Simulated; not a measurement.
Two structures of CH5BrOSi, singlet, reached by relaxing down either side of one saddle point (PBE0-D4/def2-TZVP). Energies are electronic, without zero-point energy. Computed with an electronic-structure code (basis: def2-TZVPP and def2-QZVPP); correlated methods freeze the cores. Filled d shells of the heavier atoms are correlated. The def2 sets are not built for correlating such inner shells, so the correlated values are less sure here. Extrapolation: Hartree–Fock as exp(−7.88 √X), correlation as X^−2.97. First:

| atom | x (Å) | y (Å) | z (Å) |
| --- | --- | --- | --- |
| Si1 | -0.4023 | 0.1671 | -0.4299 |
| Br2 | -0.3427 | -1.2877 | -2.1255 |
| O3 | 0.4834 | 1.4922 | -0.8040 |
| H4 | 0.2830 | 1.9537 | -1.6197 |
| H5 | -1.8378 | 0.5038 | -0.2708 |
| C6 | 0.3397 | -0.5922 | 1.0792 |
| H7 | 1.3784 | -0.8719 | 0.8933 |
| H8 | -0.2151 | -1.4862 | 1.3704 |
| H9 | 0.3134 | 0.1210 | 1.9072 |

Second:

```
9
angstrom
Si -0.7689 0.7431 0.1484
Br 1.6608 -0.5068 -2.5281
O -0.4917 1.1705 -1.2959
H 0.5559 0.4004 -1.9880
H -1.8076 1.4552 0.9295
C 0.0884 -0.6111 1.0393
H 0.8343 -1.0744 0.3911
H -0.6407 -1.3604 1.3639
H 0.5695 -0.2165 1.9399
```

(1) Which bonds change from the first to the second?

(2) Give the saddle point's structure and its height above each. (An estimate is asked for; the value comes from the calculation.)

No T1 diagnostic of these runs exceeds 0.015.

Results:

(1) CH₅BrOSi ([CH3][SiH]([OH])[Br]) → CH₄OSi ([CH3][SiH][O]) + HBr; bonds formed: Br2–H4; bonds broken: Si1–Br2, O3–H4.

(2) The calculation gives: 63.61 kcal/mol above the first and 2.14 kcal/mol above the second (CCSD(T) at an estimated basis limit (MP2 extrapolated from triple and quadruple zeta, plus CCSD(T) − MP2 in triple zeta)).
```tsv
atom	x (Å)	y (Å)	z (Å)
Si1	-0.6527	0.7356	0.0913
Br2	1.1419	-0.9125	-2.3358
O3	-0.2706	1.3681	-1.2766
H4	0.3700	0.6229	-1.8410
H5	-1.8290	1.3522	0.7382
C6	0.1980	-0.5792	1.0238
H7	1.1971	-0.7438	0.6183
H8	-0.3656	-1.5099	0.8918
H9	0.2109	-0.3334	2.0901
```

Labels in which every atom is bracketed show which atoms are joined, not bond orders.

For scale, one of the runs: CCSD(T)/def2-TZVPP, 222 basis functions, launched by `dft run in.yaml --threads 4 --pin off --events-out ev --progress --plain --max-ram 9574MiB`. The run took 2.2 min on 4 CPU threads of an Arm Neoverse V1 (shared host), with 3.5 GiB of host memory at its peak.
